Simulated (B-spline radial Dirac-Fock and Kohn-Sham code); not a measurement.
Md⁺: non-radiative channels of the 4p1/2 vacancy

System: the Md⁺ ion, configuration [Rn] 5f13 6d1 (not the ground configuration).

The run's input, task.json:

```json
{"items": [{
  "Z": 101,
  "q": 1,
  "cfg": [[1, 0, 2], [2, 0, 2], [2, 1, 6], [3, 0, 2], [3, 1, 6], [3, 2, 10], [4, 0, 2], [4, 1, 6], [4, 2, 10], [4, 3, 14], [5, 0, 2], [5, 1, 6], [5, 2, 10], [5, 3, 13], [6, 0, 2], [6, 1, 6], [6, 2, 1]],
  "A": 258,
  "rrms": 5.8921,
  "do": ["binding", "quiet", "decay"],
  "holes": ["K", "L1", "L2", "L3", "M1", "M2", "M3", "M4", "M5", "N1", "N2", "N3", "N4", "N5", "N6", "N7"]
}]}
```

Run with: `python xray_run.py task.json out`

These are calculated numbers from a B-spline atomic structure program; the model is independent-particle radiative and Coulomb Auger rates from relativistic LDA hole-state orbitals, with Dirac-Fock energies. Kinetic energies are configuration averages from the vacuum level; the two-hole energies are estimated from single-hole states.

```
transition  kinetic energy (eV)  width (meV)  share (%)
   N2-N4N6                    –          567        4.5
   N2-N4N7                    –         2000       15.9
   N2-N3O3                79.87          322        2.6
   N2-N5N6                    –         1110        8.8
   N2-N5N7                    –          302        2.4
   N2-N3O4                207.3          208        1.7
   N2-N4O1                207.6          731        5.8
   N2-N3O5                223.3          288        2.3
   N2-N4O2                294.4          615        4.9
   N2-N5O2                364.1          503        4.0
   N2-N3O7                368.6          133        1.1
   N2-N4O3                398.0          626        5.0
   N2-N4O4                526.8          321        2.6
   N2-N4O5                541.8          429        3.4
   N2-N6N7                    –          205        1.6
   N2-N4P1                626.6          138        1.1
   N2-N4O6                684.9          128        1.0
   N2-N4O7                687.4          237        1.9
   N2-N6O1                    –          121        1.0
   N2-N6O2                    –          431        3.4
   N2-N7O2                    –          650        5.2
   N2-N6O4                    –          140        1.1
   N2-N6O5                    –          145        1.2
   N2-N7O4                    –          314        2.5
```

A dash stands for an energy that rests on an unreliable hole state.

Coster-Kronig rates are the weakest part of this model and often come out 1.5 to 2.5 times too large. Super-Coster-Kronig decay this fast strains the one-particle picture, and such widths tend to come out too large. The listed channels hold 85 % of the non-radiative rate. Summed by principal shells, of 12.6 eV in all: NNO 55.6 %, NNN 33.7 %, NNP 5.4 %, NOO 4.6 %, NOP 0.7 %.
